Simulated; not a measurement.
The thulium ion Tm3+, configuration [Xe] 4f12 (the NIST ground configuration).

Method: scalar-relativistic Kohn-Sham, PBE, spin-polarised, spherical densities, finite nucleus; open shells are filled with parallel spins first (spin-orbit coupling, left out, can overturn this in heavy ions); Fermi nuclear charge, rms radius 5.2256 fm; computed with a radial shooting solver on a logarithmic mesh with Libxc functionals.

Energy parts (eV):
total: -369105.68
kinetic: 401111.50
electron-nucleus: -904970.95
Hartree: 142484.90
exchange-correlation: -7731.14

Orbitals (lengths in bohr, moments of r in powers of bohr; <r^-3> diverges for s and p1/2; r(max) is where P^2 peaks; r(90%) holds 90 % of the orbital's charge):
| orbital | occ. | eigenvalue (eV) | r(90%) | r(max) | <r^-3> |
|---|---|---|---|---|---|
| 1s up | 1 | -59308.45 | 0.0363 | 0.01261 | - |
| 1s down | 1 | -59308.45 | 0.0363 | 0.01261 | - |
| 2s up | 1 | -10034.62 | 0.131 | 0.07189 | - |
| 2s down | 1 | -10034.60 | 0.131 | 0.07189 | - |
| 2p up | 3 | -8864.977 | 0.123 | 0.05855 | 15130 |
| 2p down | 3 | -8864.959 | 0.123 | 0.05855 | 15130 |
| 3s up | 1 | -2282.207 | 0.324 | 0.2033 | - |
| 3s down | 1 | -2281.289 | 0.324 | 0.2032 | - |
| 3p up | 3 | -1927.909 | 0.330 | 0.2002 | 3279 |
| 3p down | 3 | -1926.991 | 0.329 | 0.2002 | 3281 |
| 3d up | 5 | -1490.056 | 0.311 | 0.1633 | 433.0 |
| 3d down | 5 | -1489.358 | 0.311 | 0.1633 | 433.3 |
| 4s up | 1 | -477.5073 | 0.715 | 0.4642 | - |
| 4s down | 1 | -475.6199 | 0.715 | 0.4642 | - |
| 4p up | 3 | -360.9436 | 0.768 | 0.4855 | 743.8 |
| 4p down | 3 | -359.0908 | 0.768 | 0.4855 | 743.2 |
| 4d up | 5 | -206.0407 | 0.856 | 0.5007 | 82.81 |
| 4d down | 5 | -204.2234 | 0.857 | 0.5007 | 82.67 |
| 4f up | 7 | -36.5071 | 1.27 | 0.4924 | 12.19 |
| 4f down | 5 | -34.8762 | 1.30 | 0.4932 | 12.04 |
| 5s up | 1 | -84.2501 | 1.73 | 1.081 | - |
| 5s down | 1 | -83.4035 | 1.74 | 1.084 | - |
| 5p up | 3 | -56.5304 | 2.06 | 1.229 | 99.57 |
| 5p down | 3 | -55.9244 | 2.07 | 1.235 | 97.84 |

The highest occupied level is 4f down at -34.876 eV. Summed over all electrons, <r^2> = 32.79 bohr^2, which gives a Langevin (diamagnetic) susceptibility term of -26 x 10^-6 cm^3/mol. The density falls to 0.001 e/bohr^3 at r = 3.11 bohr.

Run time: the calculation behind this took 0.37 s of wall time on one thread (processor not recorded).
